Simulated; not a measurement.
Valence configurations of Pa III (all share [Rn]). Method: scalar-relativistic Kohn-Sham, BLYP, spin-polarised, spherical densities, finite nucleus; open shells are filled with parallel spins first (spin-orbit coupling, left out, can overturn this in heavy ions); Fermi nuclear charge, rms radius 5.6995 fm; computed with a radial shooting solver on a logarithmic mesh with Libxc functionals. Order these by energy: 5f1 6d1 7p1; 5f2 6d0.5 7p0.5; 5f2 6d1; 6d2 7p1; 5f1 6d2; 5f1.5 6d1.5; 5f0.5 6d1.5 7s1; 6d0.5 7p2.5; 6d1 7p2; 5f1 6d1 7s1.

Answer. From the lowest, in eV above it: 5f2 6d1 0.000; 5f1.5 6d1.5 0.771; 5f1 6d1 7s1 1.924; 5f1 6d2 1.979; 5f2 6d0.5 7p0.5 2.123; 5f0.5 6d1.5 7s1 3.875; 5f1 6d1 7p1 7.171; 6d2 7p1 11.888; 6d1 7p2 18.648; 6d0.5 7p2.5 22.276. NIST lists [Rn] 5f2 6d1 as the ground configuration; this level of theory agrees among the configurations tried. The energies are those of spherical high-spin densities, not of single terms.

Time and hardware: 10 timed runs behind this needed 0.35 to 0.43 s of wall time each (median 0.38 s), on one thread (processor not recorded).
